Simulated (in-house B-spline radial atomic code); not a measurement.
Orbital energies and mean radii along the 53-electron series, configuration [Kr] 4d10 4f7. The effective charge is n√(-2ε), a non-relativistic measure. Computed with a B-spline radial code for spherical atoms: Dirac-Hartree-Fock, average of the configuration, finite nuclei.

```json
{"ion": "At32+", "Z": "85", "energy of 4p3/2 (Eh)": "-65.777", "mean radius of 4p3/2 (bohr)": "0.37853", "energy of 3d5/2 (Eh)": "-144.55", "mean radius of 3d5/2 (bohr)": "0.15407", "energy of 4s1/2 (Eh)": "-77.045", "mean radius of 4s1/2 (bohr)": "0.35187", "effective charge of 4p3/2": "45.879"}
{"ion": "Rn33+", "Z": "86", "energy of 4p3/2 (Eh)": "-68.84", "mean radius of 4p3/2 (bohr)": "0.37196", "energy of 3d5/2 (Eh)": "-150.22", "mean radius of 3d5/2 (bohr)": "0.15182", "energy of 4s1/2 (Eh)": "-80.652", "mean radius of 4s1/2 (bohr)": "0.34536", "effective charge of 4p3/2": "46.935"}
{"ion": "Fr34+", "Z": "87", "energy of 4p3/2 (Eh)": "-71.971", "mean radius of 4p3/2 (bohr)": "0.36559", "energy of 3d5/2 (Eh)": "-156.01", "mean radius of 3d5/2 (bohr)": "0.14964", "energy of 4s1/2 (Eh)": "-84.354", "mean radius of 4s1/2 (bohr)": "0.33903", "effective charge of 4p3/2": "47.99"}
{"ion": "Ra35+", "Z": "88", "energy of 4p3/2 (Eh)": "-75.171", "mean radius of 4p3/2 (bohr)": "0.35943", "energy of 3d5/2 (Eh)": "-161.9", "mean radius of 3d5/2 (bohr)": "0.14752", "energy of 4s1/2 (Eh)": "-88.152", "mean radius of 4s1/2 (bohr)": "0.33288", "effective charge of 4p3/2": "49.046"}
{"ion": "Ac36+", "Z": "89", "energy of 4p3/2 (Eh)": "-78.441", "mean radius of 4p3/2 (bohr)": "0.35346", "energy of 3d5/2 (Eh)": "-167.91", "mean radius of 3d5/2 (bohr)": "0.14546", "energy of 4s1/2 (Eh)": "-92.047", "mean radius of 4s1/2 (bohr)": "0.32689", "effective charge of 4p3/2": "50.101"}
{"ion": "Th37+", "Z": "90", "energy of 4p3/2 (Eh)": "-81.779", "mean radius of 4p3/2 (bohr)": "0.34768", "energy of 3d5/2 (Eh)": "-174.03", "mean radius of 3d5/2 (bohr)": "0.14345", "energy of 4s1/2 (Eh)": "-96.038", "mean radius of 4s1/2 (bohr)": "0.32107", "effective charge of 4p3/2": "51.156"}
{"ion": "Pa38+", "Z": "91", "energy of 4p3/2 (Eh)": "?", "mean radius of 4p3/2 (bohr)": "?", "energy of 3d5/2 (Eh)": "?", "mean radius of 3d5/2 (bohr)": "?", "energy of 4s1/2 (Eh)": "?", "mean radius of 4s1/2 (bohr)": "?", "effective charge of 4p3/2": "?"}
{"ion": "U39+", "Z": "92", "energy of 4p3/2 (Eh)": "-88.664", "mean radius of 4p3/2 (bohr)": "0.33662", "energy of 3d5/2 (Eh)": "-186.59", "mean radius of 3d5/2 (bohr)": "0.13959", "energy of 4s1/2 (Eh)": "-104.32", "mean radius of 4s1/2 (bohr)": "0.30989", "effective charge of 4p3/2": "53.266"}
{"ion": "Np40+", "Z": "93", "energy of 4p3/2 (Eh)": "-92.211", "mean radius of 4p3/2 (bohr)": "0.33134", "energy of 3d5/2 (Eh)": "-193.04", "mean radius of 3d5/2 (bohr)": "0.13774", "energy of 4s1/2 (Eh)": "-108.62", "mean radius of 4s1/2 (bohr)": "0.3045", "effective charge of 4p3/2": "54.321"}
{"ion": "Pu41+", "Z": "94", "energy of 4p3/2 (Eh)": "-95.828", "mean radius of 4p3/2 (bohr)": "0.32621", "energy of 3d5/2 (Eh)": "-199.6", "mean radius of 3d5/2 (bohr)": "0.13593", "energy of 4s1/2 (Eh)": "-113.02", "mean radius of 4s1/2 (bohr)": "0.29927", "effective charge of 4p3/2": "55.376"}
{"ion": "Am42+", "Z": "95", "energy of 4p3/2 (Eh)": "-99.515", "mean radius of 4p3/2 (bohr)": "0.32122", "energy of 3d5/2 (Eh)": "-206.27", "mean radius of 3d5/2 (bohr)": "0.13417", "energy of 4s1/2 (Eh)": "-117.53", "mean radius of 4s1/2 (bohr)": "0.29415", "effective charge of 4p3/2": "56.431"}
{"ion": "Cm43+", "Z": "96", "energy of 4p3/2 (Eh)": "?", "mean radius of 4p3/2 (bohr)": "?", "energy of 3d5/2 (Eh)": "?", "mean radius of 3d5/2 (bohr)": "?", "energy of 4s1/2 (Eh)": "?", "mean radius of 4s1/2 (bohr)": "?", "effective charge of 4p3/2": "?"}
{"ion": "Bk44+", "Z": "97", "energy of 4p3/2 (Eh)": "-107.1", "mean radius of 4p3/2 (bohr)": "0.31166", "energy of 3d5/2 (Eh)": "-219.94", "mean radius of 3d5/2 (bohr)": "0.13077", "energy of 4s1/2 (Eh)": "-126.87", "mean radius of 4s1/2 (bohr)": "0.28428", "effective charge of 4p3/2": "58.542"}
{"ion": "Cf45+", "Z": "98", "energy of 4p3/2 (Eh)": "-111", "mean radius of 4p3/2 (bohr)": "0.30708", "energy of 3d5/2 (Eh)": "-226.94", "mean radius of 3d5/2 (bohr)": "0.12913", "energy of 4s1/2 (Eh)": "-131.71", "mean radius of 4s1/2 (bohr)": "0.27952", "effective charge of 4p3/2": "59.598"}
{"ion": "Es46+", "Z": "99", "energy of 4p3/2 (Eh)": "-114.96", "mean radius of 4p3/2 (bohr)": "0.30262", "energy of 3d5/2 (Eh)": "-234.06", "mean radius of 3d5/2 (bohr)": "0.12754", "energy of 4s1/2 (Eh)": "-136.66", "mean radius of 4s1/2 (bohr)": "0.27486", "effective charge of 4p3/2": "60.654"}
{"ion": "Fm47+", "Z": "100", "energy of 4p3/2 (Eh)": "-119", "mean radius of 4p3/2 (bohr)": "0.29828", "energy of 3d5/2 (Eh)": "-241.28", "mean radius of 3d5/2 (bohr)": "0.12598", "energy of 4s1/2 (Eh)": "-141.73", "mean radius of 4s1/2 (bohr)": "0.27032", "effective charge of 4p3/2": "61.71"}
{"ion": "Md48+", "Z": "101", "energy of 4p3/2 (Eh)": "-123.11", "mean radius of 4p3/2 (bohr)": "0.29405", "energy of 3d5/2 (Eh)": "-248.61", "mean radius of 3d5/2 (bohr)": "0.12445", "energy of 4s1/2 (Eh)": "-146.92", "mean radius of 4s1/2 (bohr)": "0.26587", "effective charge of 4p3/2": "62.767"}
{"ion": "No49+", "Z": "102", "energy of 4p3/2 (Eh)": "?", "mean radius of 4p3/2 (bohr)": "?", "energy of 3d5/2 (Eh)": "?", "mean radius of 3d5/2 (bohr)": "?", "energy of 4s1/2 (Eh)": "?", "mean radius of 4s1/2 (bohr)": "?", "effective charge of 4p3/2": "?"}
{"ion": "Lr50+", "Z": "103", "energy of 4p3/2 (Eh)": "-131.55", "mean radius of 4p3/2 (bohr)": "0.28591", "energy of 3d5/2 (Eh)": "-263.6", "mean radius of 3d5/2 (bohr)": "0.12151", "energy of 4s1/2 (Eh)": "-157.67", "mean radius of 4s1/2 (bohr)": "0.25725", "effective charge of 4p3/2": "64.881"}
```

Q: Fill in the row of Pa38+.

A: energy of 4p3/2 (Eh): -85.187; mean radius of 4p3/2 (bohr): 0.34207; energy of 3d5/2 (Eh): -180.26; mean radius of 3d5/2 (bohr): 0.1415; energy of 4s1/2 (Eh): -100.13; mean radius of 4s1/2 (bohr): 0.3154; effective charge of 4p3/2: 52.211.

Q: Fill in the row of Cm43+.

A: energy of 4p3/2 (Eh): -103.27; mean radius of 4p3/2 (bohr): 0.31638; energy of 3d5/2 (Eh): -213.05; mean radius of 3d5/2 (bohr): 0.13245; energy of 4s1/2 (Eh): -122.14; mean radius of 4s1/2 (bohr): 0.28915; effective charge of 4p3/2: 57.486.

Q: Fill in the row of No49+.

A: energy of 4p3/2 (Eh): -127.3; mean radius of 4p3/2 (bohr): 0.28993; energy of 3d5/2 (Eh): -256.05; mean radius of 3d5/2 (bohr): 0.12297; energy of 4s1/2 (Eh): -152.23; mean radius of 4s1/2 (bohr): 0.26151; effective charge of 4p3/2: 63.824.

Q: How does the screening of 4p3/2 change?

A: Z less the effective charge goes from 39.12 at Z = 85 to 38.12 at Z = 103; as the effective charge is taken from the energy by the non-relativistic formula, relativistic binding enters this too.

Cost: 19 timed runs behind this needed 0.54 to 1 s of wall time each (median 0.92 s), on one thread (processor not recorded).
